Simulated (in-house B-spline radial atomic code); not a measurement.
## Binding energies in Cm V (Cm4+)

NIST's tabulated ground configuration is [Rn] 5f6; each binding energy is the energy of the ion with one electron taken from that subshell, relaxed, less that of the parent. Computed with an all-electron radial atomic-structure program (B-spline basis): Dirac-Hartree-Fock, average of configuration, Fermi nucleus of rms radius 5.81532 fm. Energies include first-order Breit, QED and recoil terms.

```tsv
subshell	X-ray name	binding energy (eV)	-ε (eV)	relaxation (eV)
1s	K	128282	129246.1	108.1
2s	L1	24584.7	24770.8	64.5
2p3/2	L3	19022.6	19153.5	63.7
3s	M1	6398.6	6461.4	36.6
3p1/2	M2	6000	6063.8	38.3
3p3/2	M3	4900	4947.8	34.4
3d3/2	M4	4280.2	4328.1	38.3
3d5/2	M5	4065.2	4108.9	37.1
4s	N1	1744.6	1768.2	17.1
4p1/2	N2	1562	1585.4	17.3
4p3/2	N3	1266.5	1284.6	15.3
4d3/2	N4	977.3	994.5	15.7
4d5/2	N5	923.8	939.7	15.1
5s	O1	442.1	450.4	6.7
5p1/2	O2	366.8	374.6	6.5
5p3/2	O3	294.2	300.1	5.4
5d3/2	O4	180.9	185.7	4.7
5d5/2	O5	169.9	174.3	4.4
6s	P1	104.3	105.8	1.2
6p1/2	P2	78.95	80.21	1.03
6p3/2	P3	65.26	66.01	0.68
5f	-	51.33	53.48	2.31
```

Relaxation = -ε minus the binding energy without Breit, QED and recoil terms.

Emission lines follow as differences of binding energies, with λ = 12398.42 eV·Å / E:

```
 line          holes  energy (eV)  wavelength (Å)
 K-L3     1s → 2p3/2     109259.4         0.11348
 K-M3     1s → 3p3/2     123382.0         0.10049
L3-M5  2p3/2 → 3d5/2      14957.4         0.82892
L1-M3     2s → 3p3/2      19684.7         0.62985
L3-M1     2p3/2 → 3s      12624.0         0.98213
```

Problem. What screening constant σ does Moseley's law, E = (3/4)·13.6057 eV·(Z - σ)², need for K-L3?

Solution. σ = -7.48.

Moseley's non-relativistic formula needs a falling, then negative, screening constant for heavy elements, because relativity binds the 1s electron more strongly than the formula allows.

Problem. What does it cost to remove both a 3p3/2 and a 4d3/2 electron?

Solution. 5928.8 eV, which is 51.46 eV more than the two single binding energies together.

Problem. What does it cost to remove both a 4s and a 4p1/2 electron?

Solution. 3346 eV, which is 39.45 eV more than the two single binding energies together.

Problem. What does it cost to remove both a 4s and a 5p3/2 electron?

Solution. 2064.9 eV, which is 26.04 eV more than the two single binding energies together.

Run times: 39 timed runs behind this needed 1.8 to 3.4 s of wall time each (median 2.7 s), on one thread (processor not recorded).
